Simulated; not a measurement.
Total energies of C2H5ISi (`C=C[SiH2]I`).

```json
{"atom": "C1", "x (Å)": "-0.076", "y (Å)": "-0.782", "z (Å)": "-1.385"}
{"atom": "C2", "x (Å)": "-0.297", "y (Å)": "-0.691", "z (Å)": "-0.076"}
{"atom": "Si3", "x (Å)": "0.366", "y (Å)": "0.711", "z (Å)": "0.930"}
{"atom": "I4", "x (Å)": "-1.483", "y (Å)": "2.019", "z (Å)": "1.865"}
{"atom": "H5", "x (Å)": "-0.459", "y (Å)": "-1.607", "z (Å)": "-1.979"}
{"atom": "H6", "x (Å)": "0.500", "y (Å)": "-0.033", "z (Å)": "-1.922"}
{"atom": "H7", "x (Å)": "-0.888", "y (Å)": "-1.462", "z (Å)": "0.414"}
{"atom": "H8", "x (Å)": "1.165", "y (Å)": "0.240", "z (Å)": "2.087"}
{"atom": "H9", "x (Å)": "1.173", "y (Å)": "1.606", "z (Å)": "0.066"}
```

The species carries charge 0 and has multiplicity 1. Correlated methods include outer-core shells of I, which these sets cover unevenly. I: def2 effective core potential. The structure was optimised at the PBE0-D4/def2-TZVP level. It is one conformer, not always the lowest. Basis def2-TZVPP.

RPA on PBE orbitals: Hartree–Fock energy of these orbitals -664.25909 Eh, correlation -1.39233 Eh (frozen core).

```
             functional                                       kind  energy without D4 (Eh)  D4 term (kJ/mol)
            LDA (SPW92)                                        LDA              -664.14093                 –
                    PBE                                        GGA              -666.19910             -20.9
                 revPBE                                        GGA              -666.43152             -57.1
                   BLYP                                        GGA              -666.37386             -45.1
                 r2SCAN                                   meta-GGA              -666.51483              -5.0
                 B97M-V                         meta-GGA with VV10              -666.38805                 –
                   PBE0         global hybrid, 25 % exact exchange              -666.26695             -17.9
                  B3LYP                        global hybrid, 20 %              -666.59814             -34.1
                r2SCANh                      meta-GGA hybrid, 10 %              -666.50022              -5.4
                r2SCAN0                      meta-GGA hybrid, 25 %              -666.47918              -6.1
HSE06 (plane-wave form)                            screened hybrid              -666.25388             -16.9
                  BHLYP                        global hybrid, 50 %              -666.37900             -28.9
              CAM-B3LYP                     range-separated hybrid              -666.43671             -18.6
                LC-ωPBE                long-range corrected hybrid              -666.36329                 –
                ωB97X-V       range-separated hybrid GGA with VV10              -666.39468                 –
                ωB97M-V  range-separated hybrid meta-GGA with VV10              -666.39260                 –
                 B2PLYP                              double hybrid              -666.11346                 –
               PBE-QIDH                              double hybrid              -666.01778                 –
```

B3LYP takes the VWN-RPA correlation (the form of Gaussian; ORCA's B3LYP/G). HSE06 is the plane-wave form, built on full-range PBE exchange. The double hybrids freeze the cores in their second-order part.

LC-ωPBE has ω = 0.4 bohr⁻¹.

Wall-clock times of runs on this molecule (9 atoms): LC-wPBE/def2-TZVPP single point, 2.3 s; PBE0-D4/def2-TZVPP single point, 2.6 s; wB97X-V/def2-TZVPP single point, 7 s; wB97M-V/def2-TZVPP single point, 10 s; PBE0-D4/def2-TZVP relaxation, 30 s; PBE0-D4/def2-TZVP vibrational analysis, 1.8 min. They ran on 4 threads of Arm Neoverse V1 (where recorded). Some hosts were shared, so the times are rough. The program was a development build.
